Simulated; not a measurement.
Es II, configuration [Rn] 5f10 6d1 7s1 (not the ground configuration). All-electron calculation, Dirac Kohn-Sham, PBEsol, spin-unpolarised, spherical densities, finite nucleus; open shells fill j = l - 1/2 first; Fermi nuclear charge, rms radius 5.85 fm (estimated from 0.836 A^(1/3) + 0.57 fm). Program: a radial shooting solver on a logarithmic mesh with Libxc functionals.

Unscreened Slater integrals over Kohn-Sham orbitals (cm^-1). Large and small components are both included. Empty in this configuration: 6d5/2.

\begin{tabular}{lr}
integral & value \\ \hline
F0(6d3/2,6d3/2) & 74474 \\
F2(6d3/2,6d3/2) & 38230 \\
F0(6d3/2,7s1/2) & 63848 \\
G2(6d3/2,7s1/2) & 25062 \\
F0(6d3/2,5f7/2) & 94412 \\
F2(6d3/2,5f7/2) & 28541 \\
G3(6d3/2,5f7/2) & 11999 \\
G5(6d3/2,5f7/2) & 8936.4 \\
F0(6d3/2,5f5/2) & 94809 \\
F2(6d3/2,5f5/2) & 27762 \\
G1(6d3/2,5f5/2) & 14983 \\
G3(6d3/2,5f5/2) & 11113 \\
F0(6d3/2,6d5/2) & 71961 \\
F2(6d3/2,6d5/2) & 36794 \\
G2(6d3/2,6d5/2) & 36686 \\
G4(6d3/2,6d5/2) & 23927 \\
F0(7s1/2,7s1/2) & 58141 \\
F0(7s1/2,5f7/2) & 73551 \\
G3(7s1/2,5f7/2) & 4155.4 \\
F0(7s1/2,5f5/2) & 73752 \\
G3(7s1/2,5f5/2) & 3868.5 \\
F0(7s1/2,6d5/2) & 62439 \\
G2(7s1/2,6d5/2) & 26546 \\
F0(5f7/2,5f7/2) & 177380 \\
F2(5f7/2,5f7/2) & 87112 \\
F4(5f7/2,5f7/2) & 56633 \\
F6(5f7/2,5f7/2) & 41505 \\
F0(5f7/2,5f5/2) & 180180 \\
F2(5f7/2,5f5/2) & 88611 \\
F4(5f7/2,5f5/2) & 57660 \\
G2(5f7/2,5f5/2) & 88466 \\
G4(5f7/2,5f5/2) & 57584 \\
G6(5f7/2,5f5/2) & 42225 \\
F0(5f7/2,6d5/2) & 89089 \\
F2(5f7/2,6d5/2) & 25205 \\
F4(5f7/2,6d5/2) & 12665 \\
G1(5f7/2,6d5/2) & 13468 \\
G3(5f7/2,6d5/2) & 9953.7 \\
G5(5f7/2,6d5/2) & 7448.0 \\
F0(5f5/2,5f5/2) & 183110 \\
F2(5f5/2,5f5/2) & 90256 \\
F4(5f5/2,5f5/2) & 58804 \\
F0(5f5/2,6d5/2) & 89422 \\
F2(5f5/2,6d5/2) & 24458 \\
F4(5f5/2,6d5/2) & 12082 \\
G1(5f5/2,6d5/2) & 12134 \\
G3(5f5/2,6d5/2) & 9165.6 \\
G5(5f5/2,6d5/2) & 6909.9 \\
F0(6d5/2,6d5/2) & 69706 \\
F2(6d5/2,6d5/2) & 35704 \\
F4(6d5/2,6d5/2) & 23258 \\
\end{tabular}

Time and hardware: the run behind this needed 0.25 s of wall time on one thread (processor not recorded).
